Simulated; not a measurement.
Es10+, configuration [Hg] 5f7 6p2 (the NIST ground configuration).

All-electron calculation, Dirac Kohn-Sham, BLYP, spin-unpolarised, spherical densities, finite nucleus; open shells fill j = l - 1/2 first; Fermi nuclear charge, rms radius 5.85 fm (estimated from 0.836 A^(1/3) + 0.57 fm). Program: a radial shooting solver on a logarithmic mesh with Libxc functionals.

Energy parts (hartree):
part                       energy
total                 -33945.0994
kinetic                43393.4446
electron-nucleus      -88793.0599
Hartree                11999.9189
exchange-correlation    -545.4029

Orbitals (lengths in bohr, moments of r in powers of bohr; r(max) is where P^2 peaks):
orbital  occ.  eigenvalue (hartree)    r(max)       <r^4>  small-component weight
1s1/2       2             -5099.280  0.007067   1.315e-07                1.51e-01
2s1/2       2             -984.7261   0.04325  0.00001713                3.62e-02
2p1/2       2             -953.6443   0.03013   9.520e-06                3.65e-02
2p3/2       4             -749.6778   0.04002  0.00002059                2.98e-02
3s1/2       2             -258.6240    0.1226   0.0006080                1.26e-02
3p1/2       2             -244.0882    0.1129   0.0005066                1.26e-02
3p3/2       4             -196.1949    0.1323   0.0008864                1.06e-02
3d3/2       4             -173.2161    0.1011   0.0005499                1.05e-02
3d5/2       6             -163.9413    0.1062   0.0006419                1.00e-02
4s1/2       2             -72.88534    0.2719     0.01189                4.70e-03
4p1/2       2             -66.11863    0.2670     0.01184                4.60e-03
4p3/2       4             -53.16867    0.3039     0.01945                3.84e-03
4d3/2       4             -42.44706    0.2905     0.01952                3.63e-03
4d5/2       6             -40.13413    0.3007     0.02226                3.45e-03
4f5/2       6             -26.00941    0.2514     0.02095                3.11e-03
4f7/2       8             -25.37061    0.2557     0.02229                3.04e-03
5s1/2       2             -21.11317    0.5538      0.1932                1.63e-03
5p1/2       2             -18.32131    0.5650      0.2223                1.53e-03
5p3/2       4             -14.96041    0.6380      0.3640                1.25e-03
5d3/2       4             -10.83650    0.6749      0.5378                1.05e-03
5d5/2       6             -10.32608    0.6974      0.6149                9.88e-04
6s1/2       2              -7.37196     1.121       3.227                4.84e-04
6p1/2       2              -6.41100     1.188       4.248                4.27e-04
5f5/2       6              -5.68043    0.8052       1.689                6.34e-04
6p3/2       0              -5.64076     1.339       6.638                3.53e-04
5f7/2       1              -5.59079    0.8186       1.799                6.15e-04

The highest occupied level is 5f7/2 at -152.13 eV. The configuration is held as typed, so some empty levels lie below it. Summed over all electrons, <r^2> = 27.57 bohr^2, which gives a Langevin (diamagnetic) susceptibility term of -21.8 x 10^-6 cm^3/mol. The density falls to 0.001 e/bohr^3 at r = 2.52 bohr.

Time and hardware: the calculation behind this needed 0.2 s on one thread (processor not recorded).
